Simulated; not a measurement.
Consider the hydrogenolysis of a C–O bond: `BSC(O)O` + H₂ → `BSCO` + H₂O.

Computed with an electronic-structure code on PBE0-D4/def2-TZVP structures; ΔE is electronic, products minus reactants. CCSD(T)/CBS is the MP2 limit (def2-TZVPP, def2-QZVPP) plus CCSD(T) − MP2 in def2-TZVPP, frozen cores. This one scheme is used for every species. DFT in def2-TZVPP. One conformer a species, not always the lowest.

| level | ΔE (kcal/mol) |
| --- | --- |
| r2SCAN | -14.4 |
| SCS-MP2/def2-TZVPP | -17.6 |
| HF/def2-QZVPP | -19.9 |
| MP2/def2-QZVPP | -17.9 |

**Question.** What does CCSD(T)/CBS give? (An estimate is asked.)

**Answer.** The calculation gave: -17.9 kcal/mol. The listed levels differ from it by 3.5, 0.3, -2.0, 0.0 kcal/mol.

Largest T1 diagnostic among the species: 0.014.

From PBE to PBE0 (25 % exact exchange), in def2-TZVPP and without D4, ΔE moves by −1.5 kcal/mol. In def2-TZVPP, CCSD(T) changes the Hartree–Fock value by +2.7 kcal/mol (the triples alone add +1.2 kcal/mol) and MP2 changes it by +2.4 kcal/mol.

CCSD(T)/CBS has its own doubt, a few kJ/mol and more with outer-core shells, so smaller differences from it don't rank the levels.

Wall-clock times of runs on species here (2 to 10 atoms): CCSD(T)/def2-QZVPP single point (2 runs), 0.15 to 1.4 s each on 2 threads; CCSD(T)/def2-TZVPP single point (4 runs), 0.1 s to 2 min each on 2 to 4 threads. The processor was Arm Neoverse V1 (where recorded). Some hosts were shared, and the program was a development build.
